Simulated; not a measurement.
The radon ion Rn8+ is in [Xe] 4f14 5d10. Calculated with a radial shooting solver on a logarithmic mesh with Libxc functionals: scalar-relativistic Kohn-Sham, PBE, spin-polarised, spherical densities, finite nucleus; Fermi nuclear charge, rms radius of each element as measured or else 0.836 A^(1/3) + 0.57 fm. Open shells are filled with parallel spins first. One electron is removed from 5d, 5p, 5s, 4f in turn, with full relaxation. Which removal costs least, and what does each cost?

Answer. 5d 156.65 eV; 5p 241.11 eV; 5s 316.19 eV; 4f 340.11 eV. The 5d electron leaves first.

Run times: 5 timed runs behind this took 0.33 to 0.35 s of wall time each (median 0.34 s), on one thread (processor not recorded).
